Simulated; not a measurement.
Reactions of C4H8Si, SMILES `C#CC(C)[SiH3]`.

Calculated with an electronic-structure code (gas phase, PBE0-D4/def2-TZVP geometries, no zero-point term in ΔE). CCSD(T)/CBS is the MP2 limit (def2-TZVPP, def2-QZVPP) plus CCSD(T) − MP2 in def2-TZVPP, frozen cores. This one scheme is used for every species. DFT in def2-TZVPP. Triplets are unrestricted, without spin–orbit coupling. For As, Ga outer-core shells are correlated without core-valence functions, which leaves a few kJ/mol of doubt a bond. Scalar relativity is left out up to krypton. One conformer a species, not always the lowest.

| reaction | PBE-D4 (kJ/mol) | CCSD/CBS(def2) (kJ/mol) |
| --- | --- | --- |
| `C#CC(C)[SiH3]` + H₂ → `C#CC[SiH3]` + CH₄ | -71 | -76 |
| `C#CC(C)[SiH3]` + HCl → `CC([SiH3])Cl` + `C#C` | 48 | 43 |
| `C#CC(C)[SiH3]` → `C#CC[SiH3]` + `[CH2]` (triplet) | 437 | 420 |
| `C#CC(C)[SiH3]` → `C#CCC` + `[SiH2]` | 233 | 222 |
| `C#CC(C)[SiH3]` + `O[AsH2]` → `O[AsH][SiH3]` + `C#CCC` | -37 | -31 |
| `C#CC(C)[SiH3]` → `C#C[SiH2]CC` | -51 | -59 |
| `C#CC(C)[SiH3]` + `C[O][Ga]([OH])[SH]` → `C[O][Ga]([SH])[O][SiH3]` + `C#CCC` | -91 | -111 |
| `C#CC(C)[SiH3]` + `B[SiH2]F` → `F[SiH2]B[SiH3]` + `C#CCC` | -10 | 0 |
| `C#CC(C)[SiH3]` + H₂ → `C#CCC` + SiH₄ | -25 | -33 |
| `C#CC(C)[SiH3]` + `FCSS` → `FC([SiH3])SS` + `C#CCC` | 7 | 11 |

Give the CCSD(T)/CBS values in the same order. (An estimate is asked.)

Computed: -71, 43, 432, 229, -30, -58, -106, 1, -27, 10 kJ/mol.

Largest T1 diagnostic: 0.014, for `[SiH2]`.

Wall times of runs on species here (2 to 13 atoms): PBE-D4/def2-TZVPP single point (20 runs), 0.1 to 3.9 s each on 2 to 4 threads, plus one NVIDIA H100 GPU for one of the runs; PBE0-D4/def2-TZVP vibrational analysis (16 runs), 0.15 s to 3.6 min each on 2 to 4 threads. They ran on various AMD EPYC, Arm Neoverse and Intel Xeon processors (where recorded). Some hosts and some GPUs were shared, and the program was a development build.
